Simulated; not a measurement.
PBE exchange is replaced step by step with exact exchange (0 % is PBE, 25 % PBE0; no dispersion term), basis def2-SVP. System: [FeCp(CO)2(N2)]+ (C₇H₅FeN₂O₂⁺). The state is a singlet with charge 1. Geometry: PBE-D4/def2-SVP, each spin state at its own.

Geometry of the singlet:

```xyz
17

Fe   -0.329   -0.234   -0.402
C     0.756    1.503    0.136
C     1.654    0.385    0.085
C     1.212   -0.608    1.009
C     0.022   -0.102    1.655
C    -0.246    1.201    1.123
H     0.833    2.427   -0.451
H     2.517    0.289   -0.589
H     1.694   -1.576    1.201
H    -0.562   -0.611    2.433
H    -1.077    1.855    1.422
C    -1.879    0.513   -0.908
O    -2.873    1.009   -1.202
C    -1.058   -1.862   -0.189
O    -1.523   -2.898   -0.015
N     0.244   -0.554   -2.133
N     0.617   -0.736   -3.174
```

At PBE with 50 % exact exchange/def2-SVP the charge 1 triplet is spin-contaminated (final ⟨S²⟩ up to 2.12, 2.00 for a pure state).

```json
{"exact exchange (%)": "10", "HOMO (eV)": "-11.56", "LUMO (eV)": "-7.36", "gap (eV)": "4.21", "triplet − singlet (kJ/mol)": "135.0"}
{"exact exchange (%)": "15", "HOMO (eV)": "-11.85", "LUMO (eV)": "-7.04", "gap (eV)": "4.82", "triplet − singlet (kJ/mol)": "120.8"}
{"exact exchange (%)": "35", "HOMO (eV)": "-12.95", "LUMO (eV)": "-5.68", "gap (eV)": "7.27", "triplet − singlet (kJ/mol)": "65.4"}
{"exact exchange (%)": "50", "HOMO (eV)": "-13.62", "LUMO (eV)": "-4.88", "gap (eV)": "8.73", "triplet − singlet (kJ/mol)": "28.5"}
```

**Question.** Fit a straight line to the column «triplet − singlet (kJ/mol)» against the share of exact exchange and predict its value at 5 %.

**Answer.** With x = exact exchange (%) and y = triplet − singlet (kJ/mol): mean x = 27.5, mean y = 87.43; Σ(x − x̄)(y − ȳ) = -2741, Σ(x − x̄)² = 1025; slope b = -2.674, intercept a = ȳ − b·x̄ = 161. The residuals of the fitted rows reach 2.0. At x = 5 the line gives 161 + (-2.674 × 5) = 147.6; the run gave 149.1, 1.5 more than the line.

Run times: 10 timed runs behind this (inputs of 17 atoms) needed 11 to 31 s of wall time each (median 16 s), on 2 threads of AMD EPYC 7R13. Launch command: `dft run in.yaml --threads 2 --pin off --events-out ev --progress --plain --max-ram 22528MiB --backend cpu`. The hosts were shared, so the times are rough. The program was a development build.
